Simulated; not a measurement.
Geometry (Å), basis def2-TZVPD:
```xyz
2

Cd     0.00000     0.00000    -1.34400
Te     0.00000     0.00000     1.24061
```

Output of a run of the program:

```
WARN dft: RAYON_NUM_THREADS=1 ignored (pool sized by the plan → 1); use --threads N
Functional definition: CAM-B3LYP
integrals: 0.04 GiB planned
862 factors; their error is unknown
integrals: 0.07 GiB planned
203 factors; integrals over basis functions are off by at most 5.5e-5 eV
mean field: 0.51 GiB planned
mean field evaluation 1: about -11856.5195 eV, gradient 9.4e0 eV
mean field evaluation 2: about -11856.6878 eV, gradient 1.1e1 eV
mean field evaluation 4: about -11857.0963 eV, gradient 5.1e-1 eV
mean field evaluation 8: about -11857.2897 eV, gradient 6.8e-2 eV
mean field evaluation 16: about -11857.2898 eV, gradient 2.4e-5 eV
mean field -11857.28976764 eV, -435.7473618010 hartree, gradient 2.4e-5 eV, S^2 2.009497; 0 other end points of the search recorded, 0 dependent functions left out
reference -11857.28985656 eV, -435.7473650689 hartree; 23, 21 occupied and 76, 78 virtual orbitals, 862 factors
Total energy: -11857.28985656 eV, -435.7473650689 hartree
```

Question: Write an input that produces this run.

Answer: This is not unique; one that fits is 
Input:
```yaml
crystal:
  periodic: [false, false, false]
  atoms:
    - {symbol: Cd, position_ang: [-0.00000000, -0.00000000, -1.34399523]}
    - {symbol: Te, position_ang: [0.00000000, 0.00000000, 1.24061099]}
basis:
  gaussian:
    orbitals: def2-TZVPD
hamiltonian:
  xc: {name: CAM-B3LYP}
magnetization: {spin_polarized: true, initial_magnetization: 2}
```
